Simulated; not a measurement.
Breaking the B1–I4 bond in BFHI (SMILES FBI) (multiplicity 1 held, fragments rigid). Energies count from the point at 2.136 Å.
Geometry at that point (charge 0, multiplicity 1):
```tsv
atom	x (Å)	y (Å)	z (Å)
B	-0.2447	-1.3335	0.8064
F	0.7923	-1.7438	1.4967
H	-1.2601	-1.9458	0.8179
I	-0.0877	0.4586	-0.3457
```

R- and RO- levels are restricted; in cc, def2 and unpolarised 6-31G sets they are followed outwards from rest. Active spaces are followed from a long bond inwards. Curves can end on different states.

Cores are frozen in the correlated methods. Filled d and f shells under p-block atoms count as core.

Codes used: the program. Values without a source in brackets are computed. In def2 rows elements past Kr take small-core potentials, without spin–orbit coupling.

R-PBE/def2-TZVPP gives 436.1 kJ/mol for the energy at R = 6.836 Å.

Predict the shift from PBE, with its sign, for: R-r2SCAN/def2-TZVPP, R-wB97X-V/def2-TZVPP, R-MP2/def2-TZVPP, R-CCSD(T)/def2-TZVPP, SC-NEVPT2 on CASSCF(6,4)/def2-TZVPP, FIC-MRCISD+Q on CASSCF(6,4)/def2-TZVPP.

R-r2SCAN/def2-TZVPP 30.9; R-wB97X-V/def2-TZVPP 187.5; R-MP2/def2-TZVPP 4.5; R-CCSD(T)/def2-TZVPP -239.5; SC-NEVPT2 on CASSCF(6,4)/def2-TZVPP -69.3; FIC-MRCISD+Q on CASSCF(6,4)/def2-TZVPP -67.2 kJ/mol. 3 of 6 lie above PBE; the widest gap is to R-CCSD(T)/def2-TZVPP. At this long distance restricted CCSD(T) has turned over and lies far below both multireference levels, which is a failure of the method and not the bond's true energy.

Doubts at one or more of the structures used: a restricted determinant that unrestricted orbitals would lower (R-PBE/def2-TZVPP, R-r2SCAN/def2-TZVPP, R-wB97X-V/def2-TZVPP, R-MP2/def2-TZVPP, R-CCSD(T)/def2-TZVPP); other coupled-cluster roots lie near (R-CCSD(T)/def2-TZVPP); T1 above 0.05 (R-CCSD(T)/def2-TZVPP); active orbitals that take no part (SC-NEVPT2 on CASSCF(6,4)/def2-TZVPP, FIC-MRCISD+Q on CASSCF(6,4)/def2-TZVPP).
